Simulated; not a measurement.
Reactions of C₂H₅ClSi₂, SMILES `[SiH3]C#C[SiH2]Cl`.

Program: an electronic-structure code. Geometries: PBE0-D4/def2-TZVP. ΔE: electronic, gas phase. CCSD(T)/CBS adds triple-zeta CCSD(T) − MP2 to the extrapolated MP2 energy (def2 sets, frozen cores). This one scheme is used for every species. def2 core potentials past Kr. For Sn outer-core shells are correlated without core-valence functions, which leaves a few kJ/mol of doubt a bond. Each species was taken in one conformer, which may not be the lowest.

```
                                                                              reaction  HF/CBS(def2) (kJ/mol)  CCSD/CBS(def2) (kJ/mol)  CCSD(T)/CBS(def2) (kJ/mol)
                                     `[SiH3]C#C[SiH2]Cl` + CH₄ → `CC#C[SiH2]Cl` + SiH₄                     49                       55                          56
                     `[SiH3]C#C[SiH2]Cl` + `CC(N)=O` → `CC(=O)N[SiH2]Cl` + `C#C[SiH3]`                    -25                      -29                         -29
         `[SiH3]C#C[SiH2]Cl` + `N[Si](F)(F)Cl` → `F[Si](F)(Cl)N[SiH2]Cl` + `C#C[SiH3]`                    -31                      -31                         -30
  `[SiH3]C#C[SiH2]Cl` + `[OH][Al]([SH])[Cl]` → `[OH][Al]([Cl])[SiH2]Cl` + `[SiH3]C#CS`                    196                      186                         184
`[SiH3]C#C[SiH2]Cl` + `C[CH2][SnH]([F])[F]` → `F[SiH2]C#C[SiH2]Cl` + `C[CH2][SnH2][F]`                    -69                      -61                         -59
                         `[SiH3]C#C[SiH2]Cl` + `F[SiH3]` → `F[SiH2]C#C[SiH2]Cl` + SiH₄                     -4                       -5                          -5
               `[SiH3]C#C[SiH2]Cl` + `C[SiH](F)S` → `C[SiH](S)[SiH2]Cl` + `FC#C[SiH3]`                    338                      321                         318
                   `[SiH3]C#C[SiH2]Cl` + `COB(O)OC` → `COB(O)O[SiH3]` + `CC#C[SiH2]Cl`                   -132                     -126                        -124
           `[SiH3]C#C[SiH2]Cl` + `O=C[SiH](O)O` → `O=C[SiH2]Cl` + `O[SiH](O)C#C[SiH3]`                      0                        2                           2
                     `[SiH3]C#C[SiH2]Cl` + `[SiH3]S` → `[SiH3]C#CS[SiH3]` + `[SiH3]Cl`                     78                       73                          71
```

Largest T1 diagnostic: 0.014, for `CC(N)=O`.

Wall times of runs on species here (5 to 13 atoms): PBE0-D4/def2-TZVP relaxation (27 runs), 0.85 s to 1.7 min each on 2 to 4 threads, plus one NVIDIA H100 GPU for 4 of the runs; PBE0-D4/def2-TZVP vibrational analysis (21 runs), 1.7 s to 5.9 min each on 2 to 4 threads, plus one NVIDIA H100 GPU for 2 of the runs. They ran on various AMD EPYC, Arm Neoverse and Intel Xeon processors (where recorded). Some hosts and some GPUs were shared, and the program was a development build.
